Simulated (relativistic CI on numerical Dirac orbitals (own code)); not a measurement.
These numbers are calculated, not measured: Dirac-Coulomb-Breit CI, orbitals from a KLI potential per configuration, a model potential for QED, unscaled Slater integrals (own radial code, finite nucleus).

The strongest absorption lines from the ground level of an ion, among the configurations computed and to levels below about 904 eV (vacuum wavelength in Å, gf): 13.753 (0.059), 13.753 (0.0014), 13.795 (0.089), 13.818 (0.00038), 14.010 (0.00035), 14.086 (0.00064), 14.299 (0.0028), 25.210 (2.5).

Task: Which ion is it?
A. Cn LIV
B. Fm XLII
C. Lv LVIII
D. Hs L

Result: D. Hs L has 59 electrons and the ground level 4s²4p⁶4d¹⁰4f¹³ ²F°7/2; the strongest line goes to 4s²4p⁶4d⁹4f¹⁴ ²D5/2. The pattern of lines fixes the number of electrons, and along that sequence the line energies rise steadily with the charge (about as its square where n changes within one kind of shell, about linearly where n is kept but much faster in heavy ions where fine structure, which grows about as Z⁴, sets the gap, and irregularly where shells cross), which fixes Z. Configurations outside the model, such as inner-shell arrays, can give stronger lines. At this charge energies of transitions that change n are usually good to better than 1 %, and those within a shell (Δn = 0) to a few per cent.

LS names give the leading component of a level, which can be under half, so a name can repeat, a term be missing and a line seem to break the LS rules.

Time and hardware: the run behind this needed 2.5 s of wall time on one thread (processor not recorded).
